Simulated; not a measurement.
`C=C[SiH](F)F` + H₂S → `F[SiH](F)S` + `C=C` at 400 K and 1 bar (ligand exchange at the Si–C bond).

Computed with an electronic-structure code on PBE0-D4/def2-TZVP structures; ΔE is electronic, products minus reactants. CCSD(T)/CBS is the MP2 limit (def2-TZVPP, def2-QZVPP) plus CCSD(T) − MP2 in def2-TZVPP, frozen cores. This one scheme is used for every species. One conformer a species, not always the lowest.

```tsv
species	CCSD(T)/CBS energy (Eh)	H − E (kJ/mol)	S (J/(mol·K))
`C=C[SiH](F)F`	-567.29655	180.1	356.4
H₂S	-398.97279	53.4	215.9
`F[SiH](F)S`	-887.80771	89.7	339.4
`C=C`	-78.48111	149.4	232.7
```

H − E and S are ideal-gas, rigid-rotor, harmonic terms from PBE0-D4/def2-TZVP, for one conformer and one mirror image of each species. 1 Eh = 2625.50 kJ/mol, R = 8.31446 J/(mol·K).

Problem. By hand: ΔE, ΔH, ΔS and ΔG.

Solution. ΔE = (-887.80771) + (-78.48111) − (-567.29655) − (-398.97279) = -0.01948 Eh = -51.1 kJ/mol. Δ(H − E) = 89.7 + 149.4 − 180.1 − 53.4 = 5.6, so ΔH = -45.5 kJ/mol. ΔS = 339.4 + 232.7 − 356.4 − 215.9 = -0.2 J/(mol·K). ΔG = -45.5 − 400 × (-0.2)/1000 = -45.4 kJ/mol.

Problem. By hand: the equilibrium constant, and the temperature at which ΔG would vanish if ΔH and ΔS stayed fixed.

Solution. log₁₀ K = −ΔG/(RT ln 10) = 5.9. ΔG = 0 at ΔH/ΔS = 227500 K, far beyond where these terms or the molecules hold.

The number of gas molecules stays the same, so ΔS is small and ΔH decides. A doubt of 5 kJ/mol in ΔE shifts log₁₀ K by 0.7 here. Other conformers and mirror images would add mixing entropy, several J/(mol·K) or more a flexible species. These are equilibria of isolated gas molecules and say nothing of rates. Largest T1 diagnostic: 0.012 (customary marks: 0.02 for closed shells, 0.045 for open ones).

Wall-clock times of runs on species here (3 to 9 atoms): PBE0-D4/def2-TZVPP single point (4 runs), 0.25 to 4.4 s each; PBE0-D4/def2-TZVP relaxation (4 runs), 0.6 to 66 s each; CCSD(T)/def2-TZVPP single point (4 runs), 0.3 s to 3.7 min each; PBE0-D4/def2-TZVP vibrational analysis (4 runs), 2.9 s to 3.5 min each. They ran on 2 threads of AMD EPYC 7R13 (where recorded). Some hosts were shared, and the program was a development build.
